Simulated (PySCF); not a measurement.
## Excitation energy of Am²⁺ by level of theory

Am²⁺ [Rn] 5f7 (8S) → Am²⁺ [Rn] 5f6 7s1 (8F), as a difference of total energies. All numbers are calculated (PySCF 2.14, the spin-free X2C one-electron Hamiltonian (Gaussian nucleus), in cc-pVDZ-X2C (9s8p6d4f1g, 100 functions)). Correlated levels: valence: [Xe] 4f14 5d10 frozen; valence and next inner shell: [Kr] 4d10 4f14 frozen. The calculations carry no spin-orbit coupling.

```csv
method,excitation energy (eV)
UHF,2.741
LDA,4.219
PBE,4.150
PBE0,3.995
r2SCAN,4.107
MP2 (valence),3.849
SCS-MP2 (valence),3.347
MP2 (valence and next inner shell),3.839
SCS-MP2 (valence and next inner shell),3.379
```

Question: How much does correlation contribute at MP2 (valence and next inner shell)?

Answer: 3.839 − (2.741) = 1.098 eV, measured against UHF.

A first-order spin-orbit estimate (lowest level to lowest level, LS coupling) adds -0.735 eV.

The basis was made for the ground configuration and has no added diffuse functions, so the excitation energy can come out too high.

One determinant can mix LS terms or lose the atom's symmetry, so its energy needn't be that of a pure term.
